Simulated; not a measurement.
The lawrencium ion Lr35+, configuration [Xe] 4f14.

Method: Dirac Kohn-Sham, exchange-only PBE, spin-unpolarised, spherical densities, finite nucleus; Fermi nuclear charge, rms radius 5.95 fm (estimated from 0.836 A^(1/3) + 0.57 fm); computed with a radial shooting solver on a logarithmic mesh with Libxc functionals.

Energy parts (hartree):
| part | energy |
|---|---|
| total | -37158.7869 |
| kinetic | 49086.4690 |
| electron-nucleus | -96326.6715 |
| Hartree | 10624.3010 |
| exchange | -542.8853 |

Orbitals (lengths in bohr, moments of r in powers of bohr; <r^-3> diverges for s and p1/2; r(90%) holds 90 % of the orbital's charge):
| orbital | occ. | eigenvalue (hartree) | r(90%) | <1/r> | <r^-3> | small-component weight |
|---|---|---|---|---|---|---|
| 1s1/2 | 2 | -5673.538 | 0.0215 | 152.6 | - | 1.67e-01 |
| 2s1/2 | 2 | -1141.828 | 0.0752 | 39.72 | - | 4.03e-02 |
| 2p1/2 | 2 | -1108.886 | 0.0643 | 39.88 | - | 4.06e-02 |
| 2p3/2 | 4 | -857.8344 | 0.0801 | 26.02 | 53720 | 3.25e-02 |
| 3s1/2 | 2 | -328.2141 | 0.183 | 14.23 | - | 1.41e-02 |
| 3p1/2 | 2 | -312.6945 | 0.175 | 14.18 | - | 1.41e-02 |
| 3p3/2 | 4 | -252.9836 | 0.204 | 10.50 | 14070 | 1.17e-02 |
| 3d3/2 | 4 | -228.6984 | 0.181 | 10.40 | 2535 | 1.16e-02 |
| 3d5/2 | 6 | -217.4858 | 0.188 | 9.754 | 1809 | 1.10e-02 |
| 4s1/2 | 2 | -117.3030 | 0.378 | 6.148 | - | 5.41e-03 |
| 4p1/2 | 2 | -109.9656 | 0.377 | 6.053 | - | 5.32e-03 |
| 4p3/2 | 4 | -93.22628 | 0.430 | 4.794 | 4043 | 4.41e-03 |
| 4d3/2 | 4 | -81.70677 | 0.428 | 4.633 | 705.0 | 4.20e-03 |
| 4d5/2 | 6 | -78.74926 | 0.442 | 4.407 | 488.4 | 4.00e-03 |
| 4f5/2 | 6 | -63.65926 | 0.425 | 4.194 | 130.5 | 3.67e-03 |
| 4f7/2 | 8 | -62.80256 | 0.432 | 4.110 | 120.3 | 3.59e-03 |
| 5s1/2 | 2 | -54.82637 | 0.705 | 2.999 | - | 2.20e-03 |
| 5p1/2 | 2 | -51.55591 | 0.719 | 2.917 | - | 2.12e-03 |
| 5p3/2 | 4 | -46.14564 | 0.797 | 2.469 | 1355 | 1.85e-03 |

The highest occupied level is 5p3/2 at -1255.7 eV. The density falls to 0.001 e/bohr^3 at r = 1.29 bohr. Summed over all electrons, <r^2> = 5.958 bohr^2, which gives a Langevin (diamagnetic) susceptibility term of -4.72 x 10^-6 cm^3/mol. For comparison, the ionisation energy in NIST's Atomic Spectra Database is 1280 eV (theoretical). In exact Kohn-Sham theory the highest level is minus the ionisation energy, but local and semilocal functionals leave it too shallow, through self-interaction and a potential that decays too fast; potentials with the right tail come closer. The electron density at the nucleus is 1.574e+07 e/bohr^3.

The run behind this took 0.11 s (wall time) on one thread (processor not recorded).
